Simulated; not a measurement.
The numbers below are computed, except where a source is named.
Species: Md3+. Configuration: [Rn] 5f12 (the NIST ground configuration). Code: a radial shooting solver on a logarithmic mesh with Libxc functionals. Model: scalar-relativistic Kohn-Sham, XLYP, spin-polarised, spherical densities, point nucleus; open shells are filled with parallel spins first (spin-orbit coupling, left out, can overturn this in heavy ions).

Unscreened Slater integrals over Kohn-Sham orbitals (hartree). They are taken over the spin-up orbitals. Empty in this configuration: 7s.

\begin{tabular}{lr}
integral & value \\ \hline
F0(5f,5f) & 0.88396 \\
F2(5f,5f) & 0.43834 \\
F4(5f,5f) & 0.28643 \\
F6(5f,5f) & 0.21045 \\
F0(5f,6p) & 0.67543 \\
F2(5f,6p) & 0.28920 \\
G2(5f,6p) & 0.17918 \\
G4(5f,6p) & 0.13357 \\
F0(5f,6s) & 0.79249 \\
G3(5f,6s) & 0.23967 \\
F0(5f,7s) & 0.38957 \\
G3(5f,7s) & 0.023307 \\
F0(6p,6p) & 0.58962 \\
F2(6p,6p) & 0.32261 \\
F0(6p,6s) & 0.64933 \\
G1(6p,6s) & 0.39258 \\
F0(6p,7s) & 0.37221 \\
G1(6p,7s) & 0.045388 \\
F0(6s,6s) & 0.74208 \\
F0(6s,7s) & 0.38333 \\
G0(6s,7s) & 0.017487 \\
F0(7s,7s) & 0.31076 \\
\end{tabular}

Derived for the open shells (J is the average intra-shell exchange parameter used in DFT+U). 5f: F4/F2 = 0.653, F6/F2 = 0.480, J = (286 F2 + 195 F4 + 250 F6)/6435 = 0.03634 hartree.

The run behind this took 0.47 s on one thread (processor not recorded).
